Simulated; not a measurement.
All-electron atom: Bh V in [Rn] 5f14 6d3. Calculated with a radial shooting solver on a logarithmic mesh with Libxc functionals: Dirac Kohn-Sham, PBE, spin-unpolarised, spherical densities, finite nucleus; open shells are shared between the two j in proportion to 2j + 1; Fermi nuclear charge, rms radius 5.97 fm (estimated from 0.836 A^(1/3) + 0.57 fm).

Spin-orbit splittings of the eigenvalues, e(l+1/2) - e(l-1/2), with zeta = 2 splitting/(2l+1) and mean radii in bohr:

shell  occ.  splitting (eV)  zeta (eV)  <r> j=l-1/2  <r> j=l+1/2
2p        6            8390       5594      0.03454      0.04705
3p        6            2007       1338       0.1074       0.1297
3d       10           362.3      144.9       0.1108       0.1171
4p        6           561.0      374.0       0.2446       0.2859
4d       10           94.87      37.95       0.2780       0.2894
4f       14           27.35      7.813       0.2696       0.2749
5p        6           154.2      102.8       0.5080       0.5919
5d       10           22.34      8.934       0.6344       0.6612
5f       14           4.106      1.173       0.8179       0.8391
6p        6           28.35      18.90        1.139        1.372
6d        3           2.383     0.9530        1.773        1.861

Run time: the run behind this took 0.17 s (wall time) on one thread (processor not recorded).
